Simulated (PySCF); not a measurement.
Species: [RuCp(CO)2(CS)]+, C8H5O2RuS (charge +1 and singlet state).
Bonds: Ru1–C2, Ru1–C3, Ru1–C4, Ru1–C5, Ru1–C6, Ru1–C12, Ru1–C14, Ru1–C16, C2–C3, C2–C6, C3–C4, C4–C5, C5–C6, C12–O13, C14–O15, C16–S17. Hydrogens: H7 on C2; H8 on C3; H9 on C4; H10 on C5; H11 on C6.

NICS = −σ at a ghost point: NICS(0) at the centroid of the ring atoms, NICS(1) 1 Å to either side along the normal of their mean plane, zz for the tensor component along that normal. Level: GIAO PBE0/pcSseg-1 (def2-TZVP on Ru) (PySCF, non-relativistic apart from core potentials, gas phase) on the PBE0-D3(BJ)/def2-SVP geometry, one conformer. Atoms past krypton carry core potentials. Spin–orbit coupling is left out although an atom past zinc is present.

Ring bond lengths (Å), with Mayer bond orders in brackets: C2–C3 1.427 (1.13), C3–C4 1.422 (1.15), C4–C5 1.439 (1.09), C5–C6 1.415 (1.18), C6–C2 1.437 (1.10).

What do the NICS probes read (ppm)?

| ring | type | NICS(0) | NICS(1), two faces | NICS(1)zz, two faces | rms pucker (Å) | centre to ring atoms, mean (Å) |
| --- | --- | --- | --- | --- | --- | --- |
| C2–C3–C4–C5–C6 | 5-membered carbocycle | -25.2 | -11.8 / -57.8 | -28.4 / -24.5 | 0.01 | 1.21 |

What can be read from them?

- C2–C3–C4–C5–C6: mean NICS(1)zz -26.4 ppm, shielded. C2, C3, C4, C5, C6 have four or more neighbours, and the NICS criterion for π rings isn't applied. The two faces differ by 3.9 ppm, so no symmetry operation interchanges them. NICS(0) lies 10 ppm above the mean NICS(1).

At the first NICS(1) probe listed for ring C2–C3–C4–C5–C6, 1 Å off the ring, how large is the induced field along the normal in 1 T applied along it?

NICSzz × B0 = -28.4 ppm × 1 T = -28 μT, against the applied field.

List the ring angles.

- C2–C3–C4–C5–C6: C2 107.5°, C3 108.4°, C4 107.7°, C5 108.0°, C6 108.4°; sum 540.0° against 540° for a flat convex ring.

What are the shieldings of the ring atoms and their hydrogens in the same run (means over atoms taken as equivalent)?

| atoms | environment | σ isotropic (ppm) | principal values of the symmetric part, first atom (ppm) |
| --- | --- | --- | --- |
| C2 (×5) | carbon bonded to 2 C, Ru and H | 87.8 | 52.7, 74.0, 164.1 |
| H7 (×5) | hydrogen on carbon | 25.61 | 21.1, 22.0, 34.4 |

How do the values depend on the level or the medium?

| level | NICS(0), C2–C3–C4–C5–C6 | mean NICS(1)zz, C2–C3–C4–C5–C6 |
| --- | --- | --- |
| PBE0/pcSseg-1 (def2-TZVP on Ru), gas | -25.2 | -26.4 |
| wB97X-D/pcSseg-1 (def2-TZVP on Ru), gas | -25.3 | -25.3 |

The geometry is the same throughout.

Wall times with 17 atoms in the input: wB97X-D/pcSseg-1 Ru:def2-TZVP NMR shielding, 4.5 min; PBE0/pcSseg-1 Ru:def2-TZVP NMR shielding, 4.5 min. They ran on one thread of Intel Xeon at 2.5 GHz. Each time covers all that its run computed. The machines were shared, so the times are rough.
